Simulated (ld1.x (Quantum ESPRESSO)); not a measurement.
**Eu (Z = 63) ultrasoft: all-electron and pseudo phase curves**

```
Element                 : Eu (Z = 63)
Generator               : ld1.x (Quantum ESPRESSO) 7.5
Type                    : ultrasoft
Functional              : PBE
Relativity              : fully relativistic
Frozen core             : [Kr] 4d10
Valence charge          : 17
Reference configuration : 4f6.5 5s2 5p6 5d0.5 6s2 6p0
Partial waves           : 5s (bound): rcut 1.95, rcutus 2.05 bohr; 6s (bound): rcut 1.95, rcutus 2.05 bohr; 5p (bound): rcut 2.10, rcutus 2.35 bohr; 6p (bound, empty): rcut 2.10, rcutus 2.35 bohr; 5d (bound): rcut 3.00, rcutus 3.50 bohr; 5d channel at 2 Ry: rcut 3.00, rcutus 3.50 bohr; 4f (bound): rcut 0.80, rcutus 0.95 bohr; 4f channel at 1.25 Ry: rcut 0.80, rcutus 0.95 bohr
Local potential         : all-electron potential smoothed inside 1.45 bohr (lloc = -2)
Core correction         : none
Augmentation charge     : built from norm-conserving waves at rcut, not smoothed further
```

Open shells are filled in proportion to 2j + 1 (rel_dist='average').

The phase is arctan(r·u′/u) with u = r·R(r), unwrapped; energies in Ry, scanned from -5 to 5 Ry. A pole is an energy at which the radial function vanishes at the test radius. The pseudo phase is shifted by a multiple of π to meet the all-electron one at the reference energy, and phase errors are pseudo minus all-electron; the curves can meet again beyond the range given. Levels narrower than the energy grid can be missing from the lists of poles. n/a: not evaluated, since a narrow level or a reset projector energy made the automatic matching unsafe.

| channel | radius (bohr) | reference energy (Ry) | poles, all-electron | poles, pseudo | unbroken range about the reference energy with phases within 0.05 rad | phase error 1 Ry above the reference energy (rad) |
| --- | --- | --- | --- | --- | --- | --- |
| s | 3.81 | -0.28 | 0.72 | -1.72, 1.26 | n/a | n/a |
| p1/2 | 3.81 | -0.11 | -2.04, 1.39 | -2.14, -0.75, 2.02 | not even at the reference energy | +0.137 |
| p3/2 | 3.81 | -0.09 | -1.74, 1.58 | -1.84, -0.82, 2.24 | not even at the reference energy | +0.182 |
| d3/2 | 3.81 | -0.16 | 0.11, 3.02 | 0.06 | not even at the reference energy | +0.169 |
| d5/2 | 3.81 | -0.15 | 0.14, 3.07 | 0.10 | not even at the reference energy | +0.155 |
| f5/2 | 3.81 | -0.42 | -0.41, 2.02 | -0.53, 1.93 | not even at the reference energy | -0.092 |
| f7/2 | 3.81 | -0.38 | -0.36, 2.03 | 1.94 | n/a | n/a |

A Bessel basis up to 400 Ry misses an occupied level by 0.92 Ry, so cutoffs and ghosts were not judged. The potential misses its own reference levels by up to 1.6 eV, so it is not fit for use.

Phases in the d3/2 channel:

| E (Ry) | all-electron | pseudo |
| --- | --- | --- |
| -5.00 | 1.452 | 1.452 |
| -4.74 | 1.449 | 1.449 |
| -4.48 | 1.446 | 1.446 |
| -4.22 | 1.442 | 1.442 |
| -3.96 | 1.437 | 1.438 |
| -3.70 | 1.433 | 1.433 |
| -3.44 | 1.427 | 1.428 |
| -3.18 | 1.421 | 1.422 |
| -2.92 | 1.414 | 1.415 |
| -2.66 | 1.407 | 1.408 |
| -2.40 | 1.397 | 1.399 |
| -2.14 | 1.386 | 1.388 |
| -1.88 | 1.373 | 1.375 |
| -1.62 | 1.355 | 1.359 |
| -1.36 | 1.332 | 1.336 |
| -1.10 | 1.299 | 1.302 |
| -0.84 | 1.244 | 1.242 |
| -0.58 | 1.124 | 1.089 |
| -0.32 | 0.575 | -0.061 |
| -0.06 | -1.322 | -1.464 |
| 0.20 | -1.640 | -1.645 |
| 0.46 | -1.772 | -1.726 |
| 0.72 | -1.905 | -1.789 |
| 0.98 | -2.140 | -1.857 |
| 1.24 | -2.806 | -1.946 |
| 1.50 | -3.913 | -2.086 |
| 1.76 | -4.343 | -2.352 |
| 2.02 | -4.506 | -2.909 |
| 2.28 | -4.590 | -3.667 |
| 2.54 | -4.645 | -4.114 |
| 2.80 | -4.685 | -4.325 |
| 3.06 | -4.717 | -4.440 |
| 3.32 | -4.747 | -4.511 |
| 3.58 | -4.776 | -4.559 |
| 3.84 | -4.808 | -4.594 |
| 4.10 | -4.848 | -4.622 |
| 4.36 | -4.905 | -4.643 |
| 4.62 | -5.000 | -4.662 |
| 4.88 | -5.214 | -4.678 |

Cost: the run behind this needed 3.1 s (wall time) on one thread (processor not recorded).
